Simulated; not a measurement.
Results of a calculation; reference values are marked as such.
Cf40+, configuration [Xe] 4f1 5d1 6s2 (not the ground configuration). Code: a radial shooting solver on a logarithmic mesh with Libxc functionals. Model: scalar-relativistic Kohn-Sham, SCAN, spin-polarised, spherical densities, finite nucleus; open shells are filled with parallel spins first (spin-orbit coupling, left out, can overturn this in heavy ions); meta-GGA in the generalised Kohn-Sham scheme; Fermi nuclear charge, rms radius 5.84 fm (estimated from 0.836 A^(1/3) + 0.57 fm).

Unscreened Slater integrals over Kohn-Sham orbitals (cm^-1). They are taken over the spin-up orbitals.

| integral | value |
|---|---|
| F0(6s,6s) | 243670 |
| F0(6s,5d) | 277320 |
| G2(6s,5d) | 39700 |
| F0(6s,5p) | 280460 |
| G1(6s,5p) | 30711 |
| F0(6s,5s) | 285490 |
| G0(6s,5s) | 21214 |
| F0(5d,5d) | 349080 |
| F2(5d,5d) | 182440 |
| F4(5d,5d) | 126850 |
| F0(5d,5p) | 356320 |
| F2(5d,5p) | 187080 |
| G1(5d,5p) | 237600 |
| G3(5d,5p) | 151990 |
| F0(5d,5s) | 367680 |
| G2(5d,5s) | 179380 |
| F0(5p,5p) | 364490 |
| F2(5p,5p) | 193920 |
| F0(5p,5s) | 376980 |
| G1(5p,5s) | 249370 |
| F0(5s,5s) | 391710 |

Derived for the open shells (J is the average intra-shell exchange parameter used in DFT+U). 5d: Racah B = F2/49 - 5 F4/441 = 2285 cm^-1, C = 35 F4/441 = 10070 cm^-1, C/B = 4.41, F4/F2 = 0.695, J = (F2 + F4)/14 = 22090 cm^-1.

Run time: the run behind this took 0.7 s (wall time) on one thread (processor not recorded).
